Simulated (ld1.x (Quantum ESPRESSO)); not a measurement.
# PBE RRKJ dataset for neptunium, scalar-relativistic all-electron reference.

ld1.x (Quantum ESPRESSO) 7.5 input, shortened:

```
&input
   title='Np', zed=93., rel=1, dft='PBE', iswitch=3,
   config='[Rn] 5f4 6d1 7s2 7p0'
 /
 &inputp
   pseudotype=2, tm=.false., rho0=0.001, lloc=-2, rcloc=3.70,
   nlcc=.true., rcore=1.00
 /
4
6S  1  0   2.00   0.00  2.60  2.60  0.0
6P  2  1   6.00   0.00  2.20  2.20  0.0
6D  3  2   1.00   0.00  4.20  4.20  0.0
5F  4  3   4.00   0.00  1.25  1.25  0.0
 &test
   configts(1)='5f4 6s2 6p6 6d1 7s2 7p0'
 /
```

Occupied shells without a wave of their own: 7s. They enter only through the test configuration that unscreens the potential, and ld1.x also counts them in the model core charge.

All-electron outer shells of the reference configuration (PBE, scalar-relativistic, ld1.x):

| shell | level (eV) | outermost node (bohr) | outermost maximum (bohr) |
| --- | --- | --- | --- |
| 5p | -217.36 | 0.40 | 0.69 |
| 5d | -104.66 | 0.42 | 0.78 |
| 6s | -49.96 | 0.76 | 1.32 |
| 6p | -23.99 | 0.87 | 1.58 |
| 7s | -4.30 | 1.71 | 3.42 |
| 5f | -4.27 | 0.43 | 1.02 |
| 6d | -2.26 | 1.05 | 2.35 |
| 7p | -1.14 | 2.17 | 4.92 |

**Question.** Does the generator finish with these settings?

**Answer.** Yes, a potential is produced.

**Question.** Estimate the cutoffs (Ry, on a coarse ladder) from which the occupation-weighted sum of valence levels, in a spherical-Bessel basis at the reference potential, stays within 10 and 1 mRy of its value at 400 Ry.

**Answer.** 110 Ry and 120 Ry.

**Question.** What does a ghost test show?

**Answer.** No extra level below or beside the all-electron valence levels (s, p, d, f tested).

**Question.** Which valence shell sets the plane-wave cutoff?

**Answer.** 5f: its level needs 110 Ry to come within 1 mRy, against 30 Ry for 6p.

No test is counted, since the test run did not reproduce the reference configuration.

ld1.x takes every shell without a wave as core, so the model core holds the 7s electrons as well and exchange and correlation see them twice. This cancels in the reference configuration, but the file is broken for other ones, and its errors say nothing about a proper core correction.

The run behind this needed 4.5 s on one thread (processor not recorded).
